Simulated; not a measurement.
Results of a calculation; reference values are marked as such.
Numerical settings for the francium ion Fr2+, [Hg] 6p5. Code: a radial shooting solver on a logarithmic mesh with Libxc functionals. Model: Dirac Kohn-Sham, PBE, spin-unpolarised, spherical densities, point nucleus; open shells fill j = l - 1/2 first. The defaults (mesh step 0.008 in ln r, mesh end at 40 bohr or more with all orbitals vanishing there, Anderson mixing 0.5 over 9 steps, residual threshold near 1e-9 with the energy settled to 1e-9 hartree or 1e-11 of itself, here a cap of 71 iterations) give E = -24327.845 hartree and 6p3/2 at -25.297 eV in 15 iterations. Run on one thread of a shared host, so times are rough (Arm Neoverse V1): 0.21 s of CPU time, 0.21 s wall, 15 iterations on 2587 mesh points. Changes against that run (0 stands for a change within the tolerance of the run):

setting,iterations,converged,E (mhartree),e(6p3/2) (meV),CPU (s)
mesh step in ln r 0.012,15,yes,0,0,0.14
mesh step in ln r 0.2,4,no,diverged,-,0.01
mesh step in ln r 0.02,15,yes,+0.00143,0,0.09
mesh end (bohr) 20,15,yes,0,0,0.2
mesh end (bohr) 12,15,yes,0,0,0.2
residual threshold 0.01,8,yes,+0.000814,-3.21,0.14
residual threshold 0.1,8,yes,+0.000814,-3.21,0.14
mixing 1,12,yes,0,0,0.18
"linear mixing, mixing 0.5",30,yes,0,0,0.33
"linear mixing, mixing 0.2",71,no,0,0,0.7
mixing history 3,15,yes,0,0,0.2
iteration cap 2,2,no,+4.05e+03,-1.29e+04,0.05

No run marked as converged misses the energy by more than 1 mhartree. A mesh that ends early acts as a hard wall.
